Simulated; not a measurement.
Species: B II. Configuration: [He] 2s2. Calculated with a radial shooting solver on a logarithmic mesh with Libxc functionals: Dirac Kohn-Sham, LB94 model potential, spin-unpolarised, spherical densities, finite nucleus; Fermi nuclear charge, rms radius 2.406 fm.

Unscreened Slater integrals over Kohn-Sham orbitals (cm^-1). Large and small components are both included.

\begin{tabular}{lr}
integral & value \\ \hline
F0(2s1/2,2s1/2) & 111510 \\
F0(2s1/2,1s1/2) & 157360 \\
G0(2s1/2,1s1/2) & 11264 \\
F0(1s1/2,1s1/2) & 633880 \\
\end{tabular}

Run time: the calculation behind this took 0.03 s (wall time) on one thread (processor not recorded).
